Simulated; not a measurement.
```yaml
crystal:
  periodic: [false, false, false]
  atoms:
    - {symbol: Cu, position_ang: [1.286237, 0.006837, 1.252952]}
    - {symbol: Cu, position_ang: [0.154127, -1.047251, -0.701389]}
    - {symbol: Cu, position_ang: [-2.152343, -0.310021, -0.668515]}
    - {symbol: Cu, position_ang: [-1.025947, -0.514814, 1.403471]}
    - {symbol: Cu, position_ang: [-0.320576, 1.207942, -0.226090]}
    - {symbol: Te, position_ang: [2.058502, 0.657308, -1.060429]}
basis:
  gaussian: {orbitals: def2-TZVPD}
total_charge: -1
magnetization: {spin_polarized: true, initial_magnetization: 2}
hamiltonian: {xc: pbe0, dispersion: d4}
scf: {omitted_lower_state_checks: [starts]}
output: {orbitals: {seedname: orbitals}}
```

```sh
$ dft run in.yaml --threads 4 --pin off --events-out ev --progress --plain --max-ram 4787MiB
```

Task: Does this run fit into the memory that it is given?

Result: No. It has 299 basis functions, and the program plans for 6 GiB where 5 GiB are given.

Cost: the PBE0-D4/def2-TZVPD single point behind this (6 atoms in its input) lasted 4.7 s of wall time on 4 threads of Arm Neoverse V1. The host was shared, and the program was a development build.
